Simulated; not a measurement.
Reaction (ligand exchange at a Ge–C bond): `C[CH2][Ge]([F])([F])[F]` + `CC(=O)O` → `CC(=O)[O][Ge]([F])([F])[F]` + `CC`

Program: an electronic-structure code. Geometries: PBE0-D4/def2-TZVP. ΔE: electronic, gas phase. CBS: MP2 limit from def2 TZ/QZ plus the TZ coupled-cluster correction, frozen cores. This one scheme is used for every species. Functionals use def2-TZVPP. For Ge outer-core shells are correlated without core-valence functions, which leaves a few kJ/mol of doubt a bond. Scalar relativity is left out up to krypton. One conformer a species, not always the lowest. Close contacts that the SMILES don't draw, and that count in the energies: Ge···O 2.15 Å in `CC(=O)[O][Ge]([F])([F])[F]`.

```csv
species,BLYP energy (Eh)
`C[CH2][Ge]([F])([F])[F]`,-2456.04656
`CC(=O)O`,-229.13184
`CC(=O)[O][Ge]([F])([F])[F]`,-2605.37970
`CC`,-79.80175
```

Question: Work out ΔE.

Answer: ΔE = (-2605.37970) + (-79.80175) − (-2456.04656) − (-229.13184) = -0.00305 Eh = -8.0 kJ/mol. CCSD(T)/CBS gives -13.8 kJ/mol.

Largest T1 diagnostic among the species: 0.015.

From r2SCAN to r2SCAN0 (25 % exact exchange), in def2-TZVPP and without D4, ΔE moves by +3.1 kJ/mol. At CCSD(T), def2-SVP lies −6.5 kJ/mol from the extrapolated value and def2-TZVPP −10.8 kJ/mol.

Wall times of runs on species here: PBE0-D4/def2-TZVP vibrational analysis (4 runs), 20 s to 4.5 min each. They ran on 2 to 4 threads of AMD EPYC 7R13 or Arm Neoverse V2 (where recorded), plus one NVIDIA H100 GPU for one of the runs. Some shared hosts and GPUs; development build.
